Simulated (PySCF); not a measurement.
BFH₆O₂Si₂, SMILES OB(O)[SiH2][SiH2]F. Heavy atoms are numbered as in [SiH2:1]([F:2])[SiH2:3][B:4]([OH:5])[OH:6]. Hydrogens are named by the atom that carries them.

The structure is a stationary point at r2SCAN-D4/def2-SVP. This is a generated structure with no PubChem entry under its InChIKey; it may be hypothetical. One conformer was computed; it need not be the lowest.

Calculation: PySCF with PBE/def2-TZVP.

Atomic charges (e), one atom of each kind:

```tsv
atom	Löwdin	Mulliken	meta-Löwdin
Si1 (SiH2)	0.07	0.37	0.67
F2	-0.01	-0.29	-0.48
Si3 (SiH2)	0.18	-0.18	0.07
B4	-1.03	0.21	0.24
O5 (OH)	0.22	-0.33	-0.47
H on Si1	-0.03	-0.04	-0.09
H on Si3	0.00	0.00	-0.05
H on O5	0.21	0.32	0.36
```

### Question
Give the Mayer and Wiberg (Löwdin basis) orders of the bonds. (An estimate is asked for; the answer gives what the named calculation found.)

### Answer

```tsv
bond	Mayer	Wiberg
Si1–F2	1.10	1.72
Si1–Si3	0.98	1.12
Si3–B4	0.93	1.09
B4–O5	1.36	2.04
B4–O6	1.36	2.04
```
